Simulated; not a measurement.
`[SiH3][SiH2][O][SnH3]` + `C=Cc1ccccc1` → `[SnH3][c]1ccccc1` + `C=CO[SiH2][SiH3]`  (formal exchange of groups at the Sn–O bond)

Program: an electronic-structure code. Geometries: PBE0-D4/def2-TZVP. ΔE: electronic, gas phase. CCSD(T)/CBS adds triple-zeta CCSD(T) − MP2 to the extrapolated MP2 energy (def2 sets, frozen cores). Functionals use def2-TZVPP. B3LYP here is the variant with VWN-RPA as its local correlation; programs differ in this. Elements past krypton have def2 core potentials. For Sn outer-core shells are correlated without core-valence functions, which leaves a few kJ/mol of doubt a bond. Each species was taken in one conformer, which may not be the lowest.

`[SiH3][SiH2][O][SnH3]`:

```xyz
12

Si    0.504   -0.851   -2.375
Si   -0.022    0.608   -0.619
O    -0.071   -0.235    0.777
Sn   -0.424    0.186    2.664
H    -0.520   -1.924   -2.501
H     1.830   -1.491   -2.156
H     0.554   -0.098   -3.660
H    -1.332    1.274   -0.897
H     0.995    1.702   -0.556
H    -0.258   -1.310    3.451
H     0.750    1.328    3.136
H    -2.008    0.811    2.735
```

`C=Cc1ccccc1`:

Z-matrix (Å, degrees):
```
C
C 1 1.330
H 1 1.083 2 120.8
H 1 1.084 2 122.6 3 -180.0
C 2 1.463 1 127.3 3 -180.0
H 2 1.088 1 118.2 3 0.0
C 5 1.395 2 118.9 1 -179.9
C 5 1.397 2 123.1 1 0.1
C 7 1.386 5 121.2 2 180.0
H 7 1.085 5 119.0 2 -0.0
C 8 1.382 5 120.8 2 -180.0
H 8 1.084 5 119.9 2 0.0
C 9 1.386 7 120.0 5 0.0
H 9 1.084 7 119.8 5 -180.0
H 11 1.084 8 119.7 5 180.0
H 13 1.084 9 120.3 7 -180.0
```

`[SnH3][c]1ccccc1`:

Cartesian coordinates in Å:
```
Sn -2.387 0.744 -0.861
C -0.461 0.150 -0.171
C 0.464 -0.425 -1.041
C 1.714 -0.823 -0.587
C 2.056 -0.650 0.746
C 1.147 -0.077 1.622
C -0.102 0.320 1.165
H -3.471 -0.577 -0.841
H -2.985 1.969 0.168
H -2.260 1.323 -2.463
H 0.218 -0.564 -2.089
H 2.422 -1.267 -1.277
H 3.032 -0.959 1.101
H 1.410 0.064 2.664
H -0.798 0.772 1.865
```

`C=CO[SiH2][SiH3]`:

Z-matrix (Å, degrees):
```
Si
Si 1 2.345
O 1 1.661 2 111.5
H 1 1.492 2 109.6 3 -120.9
H 1 1.483 2 111.5 3 117.6
H 2 1.487 1 110.8 3 -59.6
H 2 1.489 1 109.2 3 -179.6
H 2 1.488 1 110.2 3 61.1
C 3 1.355 1 124.5 2 -76.6
C 9 1.324 3 122.8 1 161.6
H 9 1.090 3 115.5 1 -19.7
H 10 1.081 9 119.6 3 178.4
H 10 1.083 9 121.4 3 -1.1
```

(1) Is it downhill or uphill in electronic energy at CCSD(T)/CBS, and by how much? (Best estimate.)

(2) What do these levels give: PBE-D4, ωB97X-V, ωB97M-V, B2PLYP, PBE, B3LYP, HF/def2-TZVPP, MP2/def2-TZVPP, CCSD/def2-TZVPP, HF/def2-QZVPP, SCS-MP2/def2-QZVPP, HF/CBS(def2)? (Estimate.)

Largest T1 diagnostic among the species: 0.014.

## Answers

(1) The calculation gave: Uphill: ΔE = +26.3 kcal/mol.

(2) Computed: PBE-D4 23.6, ωB97X-V 24.8, ωB97M-V 24.6, B2PLYP 25.9, PBE 23.7, B3LYP 25.6, HF/def2-TZVPP 27.7, MP2/def2-TZVPP 25.3, CCSD/def2-TZVPP 24.9, HF/def2-QZVPP 28.2, SCS-MP2/def2-QZVPP 26.8, HF/CBS(def2) 28.3 kcal/mol.

From PBE to PBE0 (25 % exact exchange), in def2-TZVPP and without D4, ΔE moves by +0.8 kcal/mol. In def2-TZVPP, CCSD(T) changes the Hartree–Fock value by −3.1 kcal/mol (the triples alone add −0.3 kcal/mol) and MP2 changes it by −2.4 kcal/mol.

Wall-clock times of runs on species here (12 to 16 atoms): PBE-D4/def2-TZVPP single point (4 runs), 2.8 to 17 s each on 2 to 4 threads, plus one NVIDIA H100 GPU for 2 of the runs; wB97X-V/def2-TZVPP single point (4 runs), 3.2 to 14 s each on 2 to 4 threads, plus one NVIDIA H100 GPU for 2 of the runs; B97M-V/def2-TZVPP single point (3 runs), 2.7 to 21 s each on 2 to 4 threads, plus one NVIDIA H100 GPU for 2 of the runs; MP2/def2-QZVPP single point (4 runs), 7.5 to 32 s each on 2 to 4 threads, plus one NVIDIA H100 GPU for 2 of the runs; PBE0-D4/def2-TZVP relaxation (4 runs), 14 to 73 s each on 2 to 4 threads, plus one NVIDIA H100 GPU for 2 of the runs; PBE0-D4/def2-TZVP vibrational analysis (3 runs), 90 s to 3.8 min each on 2 to 4 threads, plus one NVIDIA H100 GPU for 2 of the runs. They ran on AMD EPYC 7R13 or Arm Neoverse V1 (where recorded). Some hosts and some GPUs were shared, and the program was a development build.
